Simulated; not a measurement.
Polarisabilities and homonuclear dispersion coefficients (atomic units). Level of theory: scalar-relativistic Kohn-Sham, LDA (Slater exchange, Perdew-Wang correlation), spin-polarised, spherical densities, finite nucleus; open shells are filled with parallel spins first (spin-orbit coupling, left out, can overturn this in heavy ions); Fermi nuclear charge, rms radius of each element as measured or else 0.836 A^(1/3) + 0.57 fm (a radial shooting solver on a logarithmic mesh with Libxc functionals). Response by self-consistent Sternheimer equations with the Hartree and adiabatic LDA kernel, the relativistic mass of each level held fixed and spin-orbit coupling left out. For heavy and open-shell atoms this level of theory can miss by tens of per cent. "Uncoupled" leaves out the induced potential. Quadrupole and octupole values are given only where no p, d or f shell is open.

| species | configuration | alpha1 (bohr^3) | alpha1, uncoupled | alpha2 (bohr^5) | alpha3 (bohr^7) | C6 | C8 | recommended alpha1 |
|---|---|---|---|---|---|---|---|---|
| Am+ | [Rn] 5f7 7s1 | 56.37 | 104.5 | - | - | - | - | - |
| Co | [Ar] 3d7 4s2 | 49.20 | 89.60 | - | - | 405.7 | - | 55 +/- 4 |
| Hf | [Xe] 4f14 5d2 6s2 | 94.82 | 197.8 | - | - | 1203 | - | 103 +/- 6 |
| Sm | [Xe] 4f6 6s2 | 174.4 | 334.6 | - | - | 2768 | - | 192 +/- 20 |
| Mo | [Kr] 4d5 5s1 | 71.31 | 124.1 | - | - | 742.2 | - | 87 +/- 6 |
| Te | [Kr] 4d10 5s2 5p4 | 40.70 | 64.17 | - | - | 447.5 | - | 38 +/- 4 |
| Xe2+ | [Kr] 4d10 5s2 5p4 | 12.70 | 21.27 | - | - | 91.22 | - | - |
| Ra | [Rn] 7s2 | 218.4 | 377.9 | 6990 | 188400 | 4159 | 619100 | 246 +/- 4 |

Recommended values: Schwerdtfeger and Nagle, table of static dipole polarisabilities (2023 update), measured or computed.

Cost: 8 timed runs behind this took 1.5 to 4.4 s of wall time each (median 2.8 s), on one thread (processor not recorded).
